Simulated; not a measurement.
## Reading a saddle point

A first-order saddle point of CH7BOS, singlet, PBE0-D4/def2-TZVP, with one imaginary mode of 1041i cm⁻¹:

B1  (0.209, -0.730, -0.738)
S2  (2.106, -0.700, 0.061)
H3  (0.291, -0.742, -1.933)
H4  (-0.343, -1.649, -0.192)
H5  (1.119, 0.413, 0.370)
O6  (-0.140, 0.615, -0.152)
C7  (-1.260, 0.677, 0.708)
H8  (2.693, 0.016, -0.912)
H9  (-1.165, -0.029, 1.541)
H10  (-1.341, 1.693, 1.096)
H11  (-2.170, 0.436, 0.151)
(Å)

Computed with an electronic-structure code (basis: def2-TZVPP and def2-QZVPP); correlated methods freeze the cores. Extrapolation: Hartree–Fock as exp(−7.88 √X), correlation as X^−2.97.

Problem. Which contacts change along the imaginary mode, and what lies on either side? (Judge from chemistry; the calculation decides.)

Solution. Computed: The step is BH₃S ([BH2][SH]) + CH₄O ([CH3][OH]) → CH₅BO ([BH2][O][CH3]) + H₂S, with the molecules in contact on both sides. Shortening one way: B1–O6, S2–H5; lengthening the same way: B1–S2, H5–O6.
```
 pair  one side (Å)  saddle (Å)  other side (Å)
B1–O6          1.66        1.51            1.35
S2–H5          2.50        1.52            1.34
B1–S2          1.87        2.06            3.01
H5–O6          0.97        1.38            3.54
```

Problem. Which side is lower, and how far does the saddle lie above each? (Judge from chemistry; the value comes from the calculation.)

Solution. By the calculation: The side with B1–O6, S2–H5 short is lower by 14.3 kJ/mol; the saddle lies 90.7 kJ/mol above it and 76.4 kJ/mol above the other (CCSD(T) at an estimated basis limit (MP2 extrapolated from triple and quadruple zeta, plus CCSD(T) − MP2 in triple zeta); electronic energies).

No T1 diagnostic of these runs exceeds 0.013.

Labels in which every atom is bracketed show which atoms are joined, not bond orders.

For scale, one of the runs: CCSD(T)/def2-TZVPP, 233 basis functions, launched by `dft run in.yaml --threads 4 --pin off --events-out ev --progress --plain --max-ram 9574MiB`. Hardware: 4 CPU threads of an Arm Neoverse N1, shared host. Wall time 2.2 min; peak host memory 4.2 GiB.
